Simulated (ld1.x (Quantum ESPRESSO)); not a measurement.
# thulium (Tm): ultrasoft pseudisation with LDA (PZ), scalar-relativistic reference atom.

```json
{"Element": "Tm", "Generator": "ld1.x (Quantum ESPRESSO) 7.5", "Type": "ultrasoft", "Functional": "LDA (PZ)", "Relativity": "scalar-relativistic", "Frozen core": "[Kr] 4d10 4f12", "Valence charge": "11", "Reference configuration": "5s2 5p6 5d1 6s2 6p0", "Partial waves": "5s (bound): rcut 1.65, rcutus 2.05 bohr; 6s (bound): rcut 1.65, rcutus 2.05 bohr; 5p (bound): rcut 2.20, rcutus 2.80 bohr; 6p (bound, empty): rcut 2.20, rcutus 2.80 bohr; 5d (bound): rcut 2.45, rcutus 3.40 bohr; 5d channel at 5.25 Ry: rcut 2.45, rcutus 3.40 bohr", "Local potential": "all-electron potential smoothed inside 2.55 bohr (lloc = -1)", "Core correction": "Bessel-smoothed model core inside 1.15 bohr", "Augmentation charge": "PSQ, radius 1.80 bohr"}
```

All-electron outer shells of the reference configuration (LDA (PZ), scalar-relativistic, ld1.x):

```
shell  level (eV)  outermost node (bohr)  outermost maximum (bohr)
   4d     -178.80                   0.24                      0.50
   5s      -57.79                   0.59                      1.08
   5p      -30.50                   0.63                      1.24
   4f       -9.76                      –                      0.49
   6s       -4.64                   1.46                      3.09
   5d       -2.14                   0.71                      1.87
   6p       -1.39                   1.78                      4.39
```

(1) Estimate the cutoffs (Ry, on a coarse ladder) from which the occupation-weighted sum of valence levels, in a spherical-Bessel basis at the reference potential, stays within 10 and 1 mRy of its value at 400 Ry.

(2) Does the potential have ghost states?

(3) Is the overlap operator S = 1 + Σ q|β⟩⟨β| positive definite (Bessel basis up to 400 Ry)?

(4) Which valence shell sets the plane-wave cutoff?

## Answers

(1) 18 Ry and 25 Ry.

(2) No extra level below or beside the all-electron valence levels (s, p, d, f tested).

(3) Barely: its lowest eigenvalue is 0.026 (p channel).

(4) 6s: its level needs 21 Ry to come within 1 mRy, against 15 Ry for 5s.

Test run stopped at test 1 of 9 (negative rho).

Run time: the calculation behind this needed 2.8 s (wall time) on one thread (processor not recorded).
